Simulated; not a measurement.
Pa+, configuration [Rn] 5f2 7p2 (not the ground configuration). Calculated with a radial shooting solver on a logarithmic mesh with Libxc functionals: scalar-relativistic Kohn-Sham, PBE, spin-polarised, spherical densities, point nucleus; open shells are filled with parallel spins first (spin-orbit coupling, left out, can overturn this in heavy ions).

Normalised radial functions P(r) = r R(r), r in bohr:

```
   r/bohr * 6s up, o 5f up (the largest magnitude, 0.974, reaches the edge; | marks zero, & curves that meet)
 0.002772                             o  *
 0.003817                             o  *
 0.005299                             o   *
 0.007297                             o  *
  0.01013                             o *
  0.01395                             o*
  0.01937                           * o
  0.02667                         *   o
  0.03673                        *    o
  0.05098                         *   |o
  0.07021                             | &
  0.09746                             |   o  *
   0.1342                             |     *o
   0.1848                         *   |         o
   0.2566                   *         |          o
   0.3534                           * |      o
   0.4905                          o  |             *
   0.6755              o              |         *
   0.9303      o          *           |
    1.291  *   o                      |
    1.778       *   o                 |
    2.469                  o *        |
      3.4                        o  * |
     4.72                           o *
      6.5                             &
    8.951                             &
    12.43                             &
```

6s up: eigenvalue -55.998 eV, 5 radial nodes at r = 0.0157, 0.0643, 0.165, 0.365, 0.797 bohr, <r> = 1.50 bohr, 90 % of the charge inside 2.13 bohr. 5f up: eigenvalue -12.397 eV, 1 radial node at r = 0.449 bohr, <r> = 1.52 bohr, 90 % of the charge inside 2.46 bohr.

Time and hardware: the calculation behind this needed 0.36 s on one thread (processor not recorded).
